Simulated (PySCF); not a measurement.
Screening by computed properties: pick the candidate that meets the target.

Each SMILES stands for a single optimised conformer of the isolated species, non-relativistic unless stated. Electronic properties by PySCF.

Dipoles, sizes and rotational constants follow the conformer. The torsions of the flexible species, by atom-mapped SMILES:
- `[SH:1][CH2:2][c:3]1[cH:4][cH:5][cH:6][o:7]1`: S1–C2–C3–C4 -106°, H–S1–C2–C3 -62°
- `[OH:1][B:2]([F:3])[F:4]`: H–O1–B2–F3 0°
- `[CH3:1][S:2][c:3]1[cH:4][cH:5][o:6][cH:7]1`: C1–S2–C3–C4 -179°
- `[CH3:1][O:2][c:3]1[cH:4][cH:5][cH:6][s:7]1`: C1–O2–C3–C4 -179°
- `[CH3:1][C:2](=[O:3])[CH2:4][C:5]([F:6])([F:7])[F:8]`: C1–C2–C4–C5 -50°, C2–C4–C5–F6 -52°

Task: Wanted: HOMO–LUMO gap below 6.2 eV (B97-2/pcSseg-2) and dipole moment below 1 D (B97-2/pcSseg-2), at PBE0-D3(BJ)/def2-TZVP geometries. Which candidate meets both?
A. `CN=C=S`
B. `COC1=CC=CS1`
C. `OB(F)F`
D. `CSc1ccoc1`
E. `c1c(occ1)CS`

Result: D. Computed values:
```
    species  HOMO–LUMO gap  dipole moment
COC1=CC=CS1        5.76 eV         1.06 D
  CSc1ccoc1        5.90 eV         0.90 D
c1c(occ1)CS        6.02 eV         1.58 D
     CN=C=S        6.47 eV         3.63 D
     OB(F)F       10.68 eV         2.00 D
```

Task: Wanted: smallest rotational constant between 1.2 GHz and 2 GHz (PBE0-D3(BJ)/def2-TZVP) and HOMO energy below -6.6 eV (B97-2/pcSseg-2), at PBE0-D3(BJ)/def2-TZVP geometries. Which candidate meets both?
A. `OB(F)F`
B. `CN=C=S`
C. `CSC#N`
D. `SCc1ccco1`
E. `CC(=O)CC(F)(F)F`

Result: E. Computed values:
```csv
species,smallest rotational constant,HOMO energy
SCc1ccco1,1.186 GHz,-6.28 eV
CC(=O)CC(F)(F)F,1.249 GHz,-7.56 eV
CN=C=S,2.498 GHz,-6.83 eV
CSC#N,3.381 GHz,-7.45 eV
OB(F)F,5.099 GHz,-10.47 eV
```

Wall times with 5 to 13 atoms in the input: B97-2/pcSseg-2 NMR shielding (7 runs), 4 to 59 s each; PBE0-D3(BJ)/def2-TZVP geometry optimisation (5 runs), 18 s to 6 min each. They ran on one thread of various Arm Neoverse and Intel Xeon processors. This isn't a like-for-like benchmark. The hosts were shared, so the times are rough.
